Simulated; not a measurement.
Reaction (ligand exchange at the Al–C bond): `[CH3][AlH][CH2]Br` + NH₃ → `[NH2][AlH][CH2]Br` + CH₄

Gas-phase electronic energies from the program, PBE0-D4/def2-TZVP geometries. CCSD(T)/CBS adds triple-zeta CCSD(T) − MP2 to the extrapolated MP2 energy (def2 sets, frozen cores). This one scheme is used for every species. DFT in def2-TZVPP. For Br outer-core shells are correlated without core-valence functions, which leaves a few kJ/mol of doubt a bond. Scalar relativity is left out up to krypton. One conformer a species, not always the lowest. Close contacts that the SMILES don't draw, and that count in the energies: Br···Al 2.84 Å in `[NH2][AlH][CH2]Br`.

Question: Is it downhill or uphill in electronic energy at CCSD(T)/CBS, and by how much? (An estimate is asked.)

Answer: the program gave: Downhill: ΔE = -109.4 kJ/mol.

Question: What do these levels give: r2SCAN-D4, PBE0-D4, ωB97X-V, PBE, r2SCAN, MP2/def2-TZVPP, SCS-MP2/def2-TZVPP, CCSD/def2-TZVPP, HF/def2-QZVPP, SCS-MP2/def2-QZVPP, HF/CBS(def2), MP2/CBS(def2)? (Best estimate.)

Answer: The calculation gave: r2SCAN-D4 -114.8, PBE0-D4 -106.7, ωB97X-V -109.2, PBE -106.8, r2SCAN -114.9, MP2/def2-TZVPP -113.5, SCS-MP2/def2-TZVPP -114.3, CCSD/def2-TZVPP -111.5, HF/def2-QZVPP -116.3, SCS-MP2/def2-QZVPP -113.1, HF/CBS(def2) -116.3, MP2/CBS(def2) -111.1 kJ/mol.

Largest T1 diagnostic among the species: 0.009.

Wall-clock times of runs on species here (4 to 10 atoms): PBE0-D4/def2-TZVPP single point (4 runs), 0.25 to 3.2 s each; CCSD(T)/def2-TZVPP single point (4 runs), 0.55 s to 2.3 min each. They ran on 2 to 4 threads of AMD EPYC 7R13 or Arm Neoverse V1 (where recorded). Some hosts were shared with other jobs. The program was a development build.
